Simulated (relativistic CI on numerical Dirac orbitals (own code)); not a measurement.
**Pu92+: sensitivity of the levels to the model**

Base calculation: Dirac-Coulomb-Breit CI, KLI orbitals optimised for each configuration, model QED (radiative potential, 1s self-energy scaled to tabulated hydrogen-like ionisation energies), unscaled Slater integrals.

CI space: 1s2, 1s 2s, 1s 2p, 1s 3s, 1s 3p, 1s 3d, 1s 4s, 1s 4p, 1s 4d, 1s 4f, 1s 5s, 1s 5p, 1s 5d, 1s 5f, 1s 5g, 1s 6s, 1s 6p, 1s 6d, 2s2. Levels of other configurations are missing.

Variants: (1) Breit term removed. Shifts of the energy above 1s2 1S_0, in eV, for the lowest level and the first level of each name with at least 55 % of one term (blank where a level changes its place among those of its configuration and J or its character, or is not in the variant):

| Level | Base | Δ(1) |
| --- | --- | --- |
| 1s2 1S_0 | 0 | 0 |
| 1s 2s 3S_1 | 100940 | +354 |
| 1s 2p 3P°_1 | 101086 | +352 |
| 1s 2p 3P°_0 | 101208 | +200 |
| 1s 2s 1S_0 | 101212 | +276 |
| 1s 2p 3P°_2 | 105946 | +346 |
| 1s 2p 1P°_1 | 106011 | +330 |
| 1s 3s 3S_1 | 121189 | +354 |
| 1s 3p 3P°_1 | 121225 | +353 |
| 1s 3p 3P°_0 | 121256 | +315 |
| 1s 3s 1S_0 | 121261 | +332 |
| 1s 3p 3P°_2 | 122675 | +352 |
| 1s 3d 3D_2 | 122683 | +357 |
| 1s 3d 3D_1 | 122692 | +348 |

At this charge energies of transitions that change n are usually good to better than 1 %, and those within a shell (Δn = 0) to a few per cent.

Ionisation energy from one configuration of each of the two ions, the ground ones as tabulated or assumed: base 136296 eV; Breit term removed 136651 eV. The NIST ASD value (theoretical) is 136305 ± 2.4 eV.

LS names give the leading component of a level, which can be under half, so a name can repeat, a term be missing and a line seem to break the LS rules.

Time and hardware: of two timed runs behind this, the shorter took 0.3 s of wall time and the longer 1.8 s, on one thread (processor not recorded).
